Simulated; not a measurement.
Reactions of `O=C([SiH3])O[SiH2]F`.

Program: an electronic-structure code. Geometries: PBE0-D4/def2-TZVP. ΔE: electronic, gas phase. CCSD(T)/CBS is the MP2 limit (def2-TZVPP, def2-QZVPP) plus CCSD(T) − MP2 in def2-TZVPP, frozen cores. This one scheme is used for every species. Functionals use def2-TZVPP. B3LYP here is the variant with VWN-RPA as its local correlation; programs differ in this. For As, Ge outer-core shells are correlated without core-valence functions, which leaves a few kJ/mol of doubt a bond. Scalar relativity is left out up to krypton. One conformer a species, not always the lowest.

```tsv
reaction	CCSD/CBS(def2) (kJ/mol)	PBE-D4 (kJ/mol)	B3LYP-D4 (kJ/mol)
`O=C([SiH3])O[SiH2]F` → `O=C(O[SiH3])[SiH2]F`	17	14	13
`O=C([SiH3])O[SiH2]F` + CH₄ → `CC(=O)O[SiH2]F` + SiH₄	-1	4	3
`O=C([SiH3])O[SiH2]F` + H₂ → `O=C([SiH3])O[SiH3]` + H–F	124	117	126
`O=C([SiH3])O[SiH2]F` + `[OH][GeH2][F]` → `[F][GeH2][O][SiH3]` + `O=CO[SiH2]F`	-116	-93	-111
`O=C([SiH3])O[SiH2]F` + `C[As](C)C` → `C[As](C)[SiH3]` + `CC(=O)O[SiH2]F`	-52	-57	-52
`O=C([SiH3])O[SiH2]F` + `C[SiH](Cl)[SiH2]O` → `O[SiH2][SiH]([SiH3])Cl` + `CC(=O)O[SiH2]F`	-5	-13	-4
`O=C([SiH3])O[SiH2]F` + `CC1(F)C=C1` → `FC1([SiH3])C=C1` + `CC(=O)O[SiH2]F`	-20	-19	-19
`O=C([SiH3])O[SiH2]F` + `CNC(N)=O` → `NC(=O)N[SiH3]` + `CC(=O)O[SiH2]F`	-129	-114	-121
`O=C([SiH3])O[SiH2]F` + `O[Si](F)(Cl)O[SiH3]` → `F[Si](Cl)(O[SiH3])O[SiH3]` + `O=CO[SiH2]F`	-125	-102	-122
`O=C([SiH3])O[SiH2]F` + H₂S → `O=C([SiH3])S` + `O[SiH2]F`	16	1	10
```

Task: Give the CCSD(T)/CBS values in the same order. (An estimate is asked.)

Result: Computed: 17, 1, 125, -112, -51, -4, -19, -127, -120, 12 kJ/mol.

Largest T1 diagnostic: 0.017, for `O=C([SiH3])S`.

Wall-clock times of runs on species here (2 to 13 atoms): PBE-D4/def2-TZVPP single point (24 runs), 0.1 to 12 s each on 2 to 4 threads, plus one NVIDIA H100 GPU for 2 of the runs; CCSD(T)/def2-TZVPP single point (24 runs), 0.1 s to 7.8 min each on 2 to 4 threads, plus one NVIDIA H100 GPU for 3 of the runs. They ran on various AMD EPYC, Arm Neoverse and Intel Xeon processors (where recorded). Some hosts and some GPUs were shared, so the times are rough. The program was a development build.
